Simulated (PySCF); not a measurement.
Several orderings of computed values.

All species are isolated and taken at one optimised geometry, non-relativistic unless stated. Electronic properties by PySCF.

The conformers computed, where there is a choice (atom-mapped SMILES and torsion angles):
- `[OH:1][SiH2:2]/[CH:3]=[CH:4]\[SiH3:5]`: O1–Si2–C3–C4 172°, H–O1–Si2–C3 57°
- `[CH2:1]=[CH:2]/[CH:3]=[C:4](\[CH:5]=[CH2:6])[CH2:7][C:8]#[N:9]`: C1–C2–C3–C4 179°, C3–C4–C5–C6 -173°, C3–C4–C7–C8 108°
- `[NH2:1][c:2]1[cH:3][cH:4][cH:5][c:6]2[c:7]1[CH2:8][CH2:9]2`: H–N1–C2–C3 23°, H–N1–C2–C3 160°
- `[NH2:1][c:2]1[cH:3][cH:4][n:5][n:6][c:7]1[S:8][SiH3:9]`: N6–C7–S8–Si9 0°, H–N1–C2–C3 173°, H–N1–C2–C3 10°
- `[CH3:1][O:2][CH:3]([O:4][CH3:5])[Si@H:6]([NH2:7])[O:8][SiH3:9]`: C1–O2–C3–O4 84°, O2–C3–O4–C5 -82°, O2–C3–Si6–N7 -161°, H–N7–Si6–C3 43°, H–N7–Si6–C3 -178°
- `[CH3:1][C@@H:2]([F:3])[C@H:4]1[CH2:5][CH2:6][Si@@H:7]1[CH3:8]`: C1–C2–C4–C5 73°
- `[OH:1][SiH2:2][SH:3]`: H–O1–Si2–S3 54°, H–S3–Si2–O1 54°
- `[CH3:1][C@@H:2]([CH2:3][SiH3:4])[NH:5][SiH2:6][SH:7]`: C1–C2–C3–Si4 -67°, C1–C2–N5–Si6 89°, C2–N5–Si6–S7 178°, H–S7–Si6–N5 -57°
- `[CH3:1][CH2:2][C@:3]1([F:4])[SiH2:5][Si@H:6]([F:7])[SiH2:8]1`: C1–C2–C3–F4 -63°
- `[CH3:1][CH2:2][NH:3][Si@H:4]([SiH3:5])[S:6][CH3:7]`: C1–C2–N3–Si4 133°, C2–N3–Si4–Si5 -56°, N3–Si4–S6–C7 176°

The conformers of `CO[C@@H](CO)[Si@H](N)O[SiH3]` aren't listed.

Problem. Rank by static isotropic polarisability, highest first (PBE0/def2-SVPD at GFN2-xTB geometries).
A. `Nc1ccnnc1S[SiH3]`
B. `C=C/C=C(\C=C)CC#N`
C. `Nc1cccc2c1CC2`
D. `O[SiH2]/C=C\[SiH3]`

Solution. A (118.9 au), B (112.2 au), C (98.9 au), D (81.6 au).

Problem. By how much do the two ends of that ranking differ?

Solution. By 37.3 au, between `Nc1ccnnc1S[SiH3]` and `O[SiH2]/C=C\[SiH3]`.

Problem. Rank by smallest rotational constant, lowest first (GFN2-xTB).
A. `COC(OC)[Si@H](N)O[SiH3]`
B. `O[SiH2]/C=C\[SiH3]`
C. `C[C@@H](F)[C@H]1CC[Si@@H]1C`
D. `O[SiH2]S`

Solution. A (0.512 GHz), C (0.877 GHz), B (1.177 GHz), D (3.417 GHz).

Problem. By how much do the two ends of that ranking differ?

Solution. By 2.905 GHz, between `O[SiH2]S` and `COC(OC)[Si@H](N)O[SiH3]`.

Problem. Rank by dipole moment, highest first (PBE0/pcSseg-1 at GFN2-xTB geometries).
A. `F[C@]1([SiH2][Si@@H]([SiH2]1)F)CC`
B. `[C@@H]1(CC[Si@@H]1C)[C@@H](C)F`
C. `C[C@@H](C[SiH3])N[SiH2]S`
D. `COC(OC)[Si@H](N)O[SiH3]`

Solution. C (2.03 D), D (1.85 D), B (1.62 D), A (1.00 D).

Problem. Rank by lowest singlet excitation, lowest first (TDDFT PBE0/def2-SVPD at GFN2-xTB geometries).
A. `Nc1ccnnc1S[SiH3]`
B. `C=C/C=C(\C=C)CC#N`
C. `Nc1cccc2c1CC2`
D. `O[SiH2]/C=C\[SiH3]`

Solution. A (4.13 eV), B (4.75 eV), C (5.02 eV), D (5.56 eV).

Problem. Rank by HOMO energy, highest first (PBE0/pcSseg-1 at GFN2-xTB geometries).
A. `CCN[Si@H]([SiH3])SC`
B. `C[C@@H](C[SiH3])N[SiH2]S`
C. `CC[C@]1(F)[SiH2][Si@H](F)[SiH2]1`
D. `COC(OC)[Si@H](N)O[SiH3]`

Solution. A (-6.60 eV), B (-7.05 eV), D (-7.24 eV), C (-7.48 eV).

Problem. Rank by HOMO–LUMO gap, highest first (PBE0/pcSseg-1 at GFN2-xTB geometries).
A. `C[C@@H](C[SiH3])N[SiH2]S`
B. `CO[C@@H](CO)[Si@H](N)O[SiH3]`
C. `O(C)C([Si@@H](O[SiH3])N)OC`
D. `CC[C@]1(F)[SiH2][Si@H](F)[SiH2]1`

Solution. C (7.82 eV), B (7.61 eV), A (7.40 eV), D (5.77 eV).

Time and hardware: 11 timed runs behind this (inputs of 7 to 22 atoms) took 4.3 s to 2 min of wall time each (median 70 s), on one thread of various Arm Neoverse and Intel Xeon processors (where recorded). For example: PBE0/pcSseg-1 NMR shielding (6 runs, 18 to 22 atoms), 55 s to 2 min each; TDDFT PBE0/def2-SVPD (4 runs, 13 to 18 atoms), 22 s to 1.9 min each. The times give a sense of scale, and aren't a controlled comparison. Some hosts were shared, so the times are rough.
